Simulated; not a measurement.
All-electron atom: Er LVIII in [Ne] 4s1 (not the ground configuration). All-electron calculation, scalar-relativistic Kohn-Sham, PBE, spin-unpolarised, spherical densities, point nucleus. Program: a radial shooting solver on a logarithmic mesh with Libxc functionals.

Normalised radial functions P(r) = r R(r), r in bohr:

```
   r/bohr * 1s, o 2s, + 4s (the largest magnitude, 6.15, reaches the edge; | marks zero, & curves that meet)
 0.002666                             | +  o        *
 0.003761                             | +   o          *
 0.005348                             | +    o             *
 0.007604                             |  +    o                *
  0.01081                             |  +    o                  *
  0.01537                             | +    o                   *
  0.02169                             |+ o                    *
  0.03083                          o +|                *
  0.04384                   o     +   |         *
  0.06234              o          +   |   *
  0.08864              o             +|*
    0.126                    o        *   +
   0.1778                         o   *    +
   0.2528                           +o*
   0.3595                    +        &
   0.5111                       +     &
   0.7268                            +&
    1.025                             &
```

1s: eigenvalue -62068 eV, 0 radial nodes, <r> = 0.0203 bohr, 90 % of the charge inside 0.0369 bohr. 2s: eigenvalue -14046.9 eV, 1 radial node at r = 0.0261 bohr, <r> = 0.0850 bohr, 90 % of the charge inside 0.131 bohr. 4s: eigenvalue -3151.2 eV, 3 radial nodes at r = 0.0243, 0.0941, 0.233 bohr, <r> = 0.373 bohr, 90 % of the charge inside 0.524 bohr.

The calculation behind this took 0.08 s of wall time on one thread of Arm Neoverse N1. The host was shared with other jobs, which can slow a run.
